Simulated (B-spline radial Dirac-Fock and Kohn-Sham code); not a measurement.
# Md: eigenvalues, ΔSCF and the reference

System: the free mendelevium atom, [Rn] 5f13 7s1 7p1 (an excited configuration).

The density-functional columns are spherical, spin-unpolarised Dirac-Kohn-Sham results without Breit or QED terms: −ε is minus the orbital energy of the initial state and ΔSCF the difference of two total energies. The reference in the last column comes from Dirac-Fock (average of configuration) total-energy differences with a finite nucleus, the Breit interaction including its frequency dependence, and self-energy and vacuum-polarisation corrections. All numbers are from a radial B-spline solver, in eV; a selection of levels is shown. The Kohn-Sham columns are given as differences from the reference. For the 1s level of heavy atoms much of the gap between ΔSCF and the reference is the Breit and QED part, -1027.9 eV here; for other levels the error of the functional can be larger.

| level | LDA −ε − DF | LDA ΔSCF − DF | Dirac-Fock |
| --- | --- | --- | --- |
| K (1s) | +134.7 | +1037.7 | 145527.4 |
| L1 (2s) | -179.3 | -5.4 | 28402.8 |
| L2 (2p1/2) | -84.8 | +148.5 | 27443.7 |
| L3 (2p3/2) | -154.0 | +13.1 | 21361.1 |
| M1 (3s) | -123.7 | -73.7 | 7452.1 |
| M2 (3p1/2) | -93.8 | -38.6 | 7014.5 |
| M3 (3p3/2) | -98.9 | -54.4 | 5568.1 |
| M4 (3d3/2) | -72.9 | -17.8 | 4897.2 |
| M5 (3d5/2) | -77.1 | -25.4 | 4624.4 |
| N1 (4s) | -73.3 | -53.3 | 2035.6 |
| N2 (4p1/2) | -60.9 | -40.5 | 1831.9 |
| N3 (4p3/2) | -59.3 | -41.8 | 1434.2 |
| N4 (4d3/2) | -43.4 | -25.5 | 1115.4 |
| N5 (4d5/2) | -43.1 | -25.9 | 1045.2 |
| O1 (5s) | -27.7 | -18.5 | 480.9 |
| O2 (5p1/2) | -21.8 | -12.8 | 395.0 |
| O3 (5p3/2) | -24.1 | -16.1 | 293.2 |
| O4 (5d3/2) | -14.3 | -6.7 | 166.3 |
| O5 (5d5/2) | -14.4 | -7.0 | 151.0 |
| O6,7 (5f) | -2.8 | +3.4 | 10.13 |
| P2 (6p1/2) | -4.4 | +1.1 | 44.16 |
| P3 (6p3/2) | -3.7 | +1.2 | 27.83 |
| Q1 (7s) | -1.5 | +1.2 | 7.01 |
| Q2,3 (7p) | -1.3 | +0.5 | 3.09 |

Values without a named source are computed, but for edge energies of neutral atoms, which are taken from tables.
